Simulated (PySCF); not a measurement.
CH5BrOSi. Atoms are numbered in the order given.

```xyz
9

Si     0.0207    -0.7545     0.6975
C      1.7422    -1.4241     0.3792
O     -1.1981    -1.8213     0.2750
Br    -0.1712     1.1676    -0.4759
H     -0.2284    -0.4424     2.1368
H      1.8897    -2.3779     0.9264
H      2.5065    -0.6977     0.7219
H      1.9072    -1.6067    -0.7019
H     -1.2406    -2.0644    -0.6665
```

Geometry optimised at PBE-D3(BJ)/def2-SVP. This is a generated structure with no PubChem entry under its InChIKey; it may be hypothetical. The values are those of a single conformer.

Method: HF/def2-TZVP (PySCF).

ESP charges are fitted to the potential on shells at 1.4 to 2.0 van der Waals radii. Atomic charges (e):

| atom | IAO | meta-Löwdin | Löwdin | Mulliken | ESP fit |
|---|---|---|---|---|---|
| Si1 | 1.28 | 1.16 | -0.01 | 0.78 | 0.66 |
| C2 | -0.72 | -0.58 | -0.45 | -0.51 | -0.64 |
| O3 | -0.84 | -0.80 | [?] | -0.65 | -0.68 |
| Br4 | -0.34 | -0.35 | [?] | -0.33 | -0.24 |
| H5 | -0.18 | -0.14 | -0.04 | -0.03 | -0.06 |
| H6 | 0.14 | 0.11 | 0.13 | 0.13 | 0.19 |
| H7 | 0.15 | 0.12 | 0.13 | 0.14 | 0.16 |
| H8 | 0.14 | 0.11 | 0.12 | 0.13 | 0.17 |
| H9 | 0.37 | 0.35 | [?] | 0.35 | 0.44 |

Q: Complete the blanks. (An estimate is asked for; the answer gives what the named calculation found.)

A: 
- O3, Löwdin: -0.18
- Br4, Löwdin: 0.11
- H9, Löwdin: 0.19

Computed Mayer and Wiberg (Löwdin basis) orders of the bonds:
```csv
bond,Mayer,Wiberg
Si1–C2,1.00,1.21
Si1–O3,1.08,1.60
Si1–Br4,1.03,1.63
Si1–H5,0.98,0.92
C2–H6,0.95,0.90
C2–H7,0.95,0.90
C2–H8,0.95,0.91
O3–H9,0.86,1.01
```
